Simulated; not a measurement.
`C=C(C)[SiH2][SiH3]` + silanol → `[SiH3]O[SiH2][SiH3]` + propene at 400 K and 1 bar (ligand exchange at the Si–C bond).

Isolated molecules relaxed with PBE0-D4/def2-TZVP; ΔE leaves out vibrations. CCSD(T)/CBS is the MP2 limit (def2-TZVPP, def2-QZVPP) plus CCSD(T) − MP2 in def2-TZVPP, frozen cores. One conformer a species, not always the lowest.

| species | CCSD(T)/CBS energy (Eh) | H − E (kJ/mol) | S (J/(mol·K)) |
| --- | --- | --- | --- |
| `C=C(C)[SiH2][SiH3]` | -698.30589 | 335.3 | 427.5 |
| `O[SiH3]` | -366.69042 | 120.0 | 276.4 |
| `[SiH3]O[SiH2][SiH3]` | -947.28799 | 227.3 | 436.0 |
| `C=CC` | -117.74610 | 229.7 | 285.2 |

H − E and S are ideal-gas, rigid-rotor, harmonic terms from PBE0-D4/def2-TZVP, for one conformer and one mirror image of each species. 1 Eh = 2625.50 kJ/mol, R = 8.31446 J/(mol·K).

Problem. By hand: ΔE, ΔH, ΔS and ΔG.

Solution. ΔE = (-947.28799) + (-117.74610) − (-698.30589) − (-366.69042) = -0.03778 Eh = -99.2 kJ/mol. Δ(H − E) = 227.3 + 229.7 − 335.3 − 120.0 = 1.7, so ΔH = -97.5 kJ/mol. ΔS = 436.0 + 285.2 − 427.5 − 276.4 = 17.3 J/(mol·K). ΔG = -97.5 − 400 × (17.3)/1000 = -104.4 kJ/mol.

Problem. By hand: the equilibrium constant, and the temperature at which ΔG would vanish if ΔH and ΔS stayed fixed.

Solution. log₁₀ K = −ΔG/(RT ln 10) = 13.6. ΔH and −TΔS have one sign here, so there is no such temperature.

ΔH outweighs TΔS. A doubt of 5 kJ/mol in ΔE shifts log₁₀ K by 0.7 here. Other conformers and mirror images would add mixing entropy, several J/(mol·K) or more a flexible species. Modes under 60 cm⁻¹, often nearly free rotors, make the harmonic entropy too high. These are equilibria of isolated gas molecules and say nothing of rates. Largest T1 diagnostic: 0.012 (customary marks: 0.02 for closed shells, 0.045 for open ones).

Wall-clock times of runs on species here (6 to 15 atoms): PBE0-D4/def2-TZVPP single point (4 runs), 1 to 4.8 s each; MP2/def2-QZVPP single point (4 runs), 4.3 to 43 s each; CCSD(T)/def2-TZVPP single point (4 runs), 5.5 s to 18 min each; PBE0-D4/def2-TZVP relaxation (4 runs), 6 s to 3.1 min each; PBE0-D4/def2-TZVP vibrational analysis (4 runs), 22 s to 4.9 min each. They ran on 2 to 4 threads of Arm Neoverse V2 (where recorded). Some hosts were shared with other jobs. The program was a development build.
